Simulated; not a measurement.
Series: mixed sandwiches, spin qubits among them. All species are isolated molecules in the gas phase. Each species was relaxed from one start; no search for lower structures was made at this level. Multiplicities of some members were assumed. In the def2 sets, heavy atoms carry core potentials.

Level of theory: B3LYP-D3(BJ)/def2-TZVP // r2SCAN-D4/def2-SVP. B3LYP has the VWN-RPA correlation part, as in Gaussian.

```json
[
 {"species": "CpV(C7H7) (trovacene)", "mean distance from the central atom to its bonded neighbours (Å)": "2.208", "HOMO (eV)": "–", "vertical ionisation energy (Delta-SCF) (eV)": "–", "coordination number": "12"},
 {"species": "CpTi(C7H7) (troticene)", "mean distance from the central atom to its bonded neighbours (Å)": "2.249", "HOMO (eV)": "-5.10", "vertical ionisation energy (Delta-SCF) (eV)": "6.75", "coordination number": "12"},
 {"species": "CpCo(C4H4)", "mean distance from the central atom to its bonded neighbours (Å)": "2.005", "HOMO (eV)": "-6.03", "vertical ionisation energy (Delta-SCF) (eV)": "7.14", "coordination number": "9"},
 {"species": "CpSc(cot)", "mean distance from the central atom to its bonded neighbours (Å)": "2.402", "HOMO (eV)": "-5.61", "vertical ionisation energy (Delta-SCF) (eV)": "7.27", "coordination number": "13"},
 {"species": "CpY(cot)", "mean distance from the central atom to its bonded neighbours (Å)": "2.569", "HOMO (eV)": "-5.54", "vertical ionisation energy (Delta-SCF) (eV)": "7.20", "coordination number": "13"},
 {"species": "[CpFe(C6H6)]+", "mean distance from the central atom to its bonded neighbours (Å)": "2.067", "HOMO (eV)": "-11.16", "vertical ionisation energy (Delta-SCF) (eV)": "12.22", "coordination number": "11"}
]
```
